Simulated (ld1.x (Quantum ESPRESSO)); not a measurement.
# manganese (Mn): PAW pseudisation with PBE, scalar-relativistic reference atom.

| Property | Result |
| --- | --- |
| Element | Mn |
| Generator | ld1.x (Quantum ESPRESSO) 7.5 |
| Type | PAW |
| Functional | PBE |
| Relativity | scalar-relativistic |
| Frozen core | [Ar] |
| Valence charge | 7 |
| Reference configuration | 3d4 4s0 4p0 (charge +3) |
| Partial waves | 4s (bound, empty): rcut 1.95, rcutus 2.40 bohr; 4s channel at -1.7 Ry: rcut 1.95, rcutus 2.40 bohr; 4p (bound, empty): rcut 1.95, rcutus 2.55 bohr; 4p channel at -0.25 Ry: rcut 1.95, rcutus 2.55 bohr; 3d (bound): rcut 0.85, rcutus 1.10 bohr; 3d channel at -2.7 Ry: rcut 0.85, rcutus 1.10 bohr |
| Local potential | all-electron potential smoothed inside 1.35 bohr (lloc = -1) |
| Core correction | Bessel-smoothed model core inside 1.10 bohr |
| Augmentation charge | PSQ, inside the norm-conserving radii |

All-electron outer shells of the reference configuration (PBE, scalar-relativistic, ld1.x):

| shell | level (eV) | outermost node (bohr) | outermost maximum (bohr) |
| --- | --- | --- | --- |
| 3p | -90.29 | 0.31 | 0.75 |
| 3d | -41.20 | – | 0.75 |
| 4s | -30.17 | 1.02 | 2.10 |
| 4p | -23.42 | 1.10 | 2.38 |

Question: Does this generation succeed?

Answer: No. ld1.x (Quantum ESPRESSO) 7.5 stopped with "new_paw_hamiltonian: negative rho": the spherical valence density built from the smooth waves and the augmentation charge turned negative at some radius.

Time and hardware: the calculation behind this lasted 0.15 s of wall time on one thread (processor not recorded).
